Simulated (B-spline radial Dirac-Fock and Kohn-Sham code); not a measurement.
# Atomic SCF run for Bk

ΔSCF core binding energies without Breit or QED terms, calculated with a radial finite-basis atomic code. Keys: rel is the Hamiltonian (dirac, or spin-free x2c and nr, where L3 and M5 stand for the whole 2p and 3d shells), method is hf or an exchange,correlation pair (spin-unpolarised, also for the hole states), nuc the nuclear model, radius_factor scales its radius, rmax is the box in bohr, h the logarithmic mesh step, order the B-spline order, points the quadrature points per cell, c_factor scales the speed of light, and damp, ndamp, maxit and tol steer the iteration. The run stops when the commutator error falls below 10·tol·max(1, Z/10), or the numerical noise floor, and the energy has settled to about 1e-8 Ha; the virial ratio is −V/T.

Input (task.json):

```json
{"items": [{"Z": 97, "q": 0, "cfg": [[1, 0, 2], [2, 0, 2], [2, 1, 6], [3, 0, 2], [3, 1, 6], [3, 2, 10], [4, 0, 2], [4, 1, 6], [4, 2, 10], [4, 3, 14], [5, 0, 2], [5, 1, 6], [5, 2, 10], [5, 3, 9], [6, 0, 2], [6, 1, 6], [7, 0, 2]], "A": 247, "rrms": 5.8153, "do": "settings", "holes": ["K", "L3", "M5"],
  "settings": [{"rel": "dirac", "method": "hf", "nuc": "fermi", "radius_factor": 1.0, "rmax": 45.0, "h": 0.3, "order": 8, "points": 10, "c_factor": 1.5, "maxit": 60, "damp": 0.5, "ndamp": 3, "tol": 1e-08}]}]}
```

Command: `python xray2_run.py task.json out`

Ground-state iterations:

```
iter   energy (Ha)        error
   1   -30217.49984127  3.71e+00
   2   -30232.89257403  9.57e-01
   3   -30249.40811535  2.69e-01
   4   -30250.66902092  1.02e-01
   5   -30250.90127775  2.74e-02
   6   -30250.91913443  1.16e-02
   7   -30250.92137699  3.90e-03
   8   -30250.92224641  2.08e-03
   9   -30250.92239476  2.37e-04
  10   -30250.92239905  5.15e-05
  11   -30250.92239929  8.65e-06
  12   -30250.92239929  1.40e-06
  13   -30250.92239929  2.23e-07
```

The ground state converged in 13 iterations, with total energy -30250.92240 Ha, virial ratio 1.92159 and highest orbital energy -4.74 eV. ΔSCF binding energies: K (1s) 120018.5 eV, L3 (2p3/2) 19392.5 eV, M5 (3d5/2) 4213.9 eV.
